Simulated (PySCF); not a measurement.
**A survey of 29Si NMR shifts**

- coordinates at the GFN2-xTB level
- NMR shieldings at PBE0/pcSseg-1/GIAO
- code: PySCF 2.14.0 with density-fitted response routines
- fast rotation and ring inversion assumed for equivalent nuclei, non-relativistic, one conformer, in vacuum

Shieldings were converted by a linear fit to measured shifts: 29Si (scatter 8.9 ppm rms, 25.8 ppm with the 6 outliers that the fit left out vs TMS, solution or neat liquid). A few per cent of atoms miss by over 2 rms, more outside the fitted compound classes.

Q: Give the 29Si shifts of `CC(C)CP=C=C[SiH3]`, `C=C[SiH](C=C)C(=C)O[SiH3]`, `C=CO[Si@@H](Cl)CCCl`, `C#C[Si@]1(C)C[C@H](O[SiH3])C1`, `[SiH3]/C=P/C1CCCC1`, `C#C[SiH2][Si@H]1C[C@H](CO)C1`, `CC1=C(C)CP([SiH3])C1`, `C=CCC1=COC(=O)[SiH2]C1`.

A: 
```tsv
compound	environment	δ (ppm)
CC(C)CP=C=C[SiH3]	silicon bonded to C, 3 H	-64.8
[CH2:1]=[CH:2][SiH:3]([CH:4]=[CH2:5])[C:6](=[CH2:7])[O:8][SiH3:9]	Si3: silicon bonded to 3 C, H	-32.2
[CH2:1]=[CH:2][SiH:3]([CH:4]=[CH2:5])[C:6](=[CH2:7])[O:8][SiH3:9]	Si9: silicon bonded to O, 3 H	-44.9
C=CO[Si@@H](Cl)CCCl	silicon bonded to C, Cl, O, H	-19.1
[CH:1]#[C:2][Si@:3]1([CH3:4])[CH2:5][C@H:6]([O:7][SiH3:8])[CH2:9]1	Si3: silicon bonded to 4 C, in a 4-membered ring	-36.3
[CH:1]#[C:2][Si@:3]1([CH3:4])[CH2:5][C@H:6]([O:7][SiH3:8])[CH2:9]1	Si8: silicon bonded to O, 3 H	-46.0
[SiH3]/C=P/C1CCCC1	silicon bonded to C, 3 H	-68.4
[CH:1]#[C:2][SiH2:3][Si@H:4]1[CH2:5][C@H:6]([CH2:7][OH:8])[CH2:9]1	Si4: silicon bonded to 2 C, Si, H, in a 4-membered ring	-42.3
[CH:1]#[C:2][SiH2:3][Si@H:4]1[CH2:5][C@H:6]([CH2:7][OH:8])[CH2:9]1	Si3: silicon bonded to C, Si, 2 H	-89.2
CC1=C(C)CP([SiH3])C1	silicon bonded to P, 3 H	-70.3
C=CCC1=COC(=O)[SiH2]C1	silicon bonded to 2 C, 2 H, in a 6-membered ring	-69.0
```

Cost: 8 timed runs behind this (PBE0/pcSseg-1 NMR shielding; inputs of 16 to 21 atoms) took 23 s to 3.1 min of wall time each (median 62 s), on one thread of various Arm Neoverse and Intel Xeon processors (where recorded). Some hosts were shared, so the times are rough.
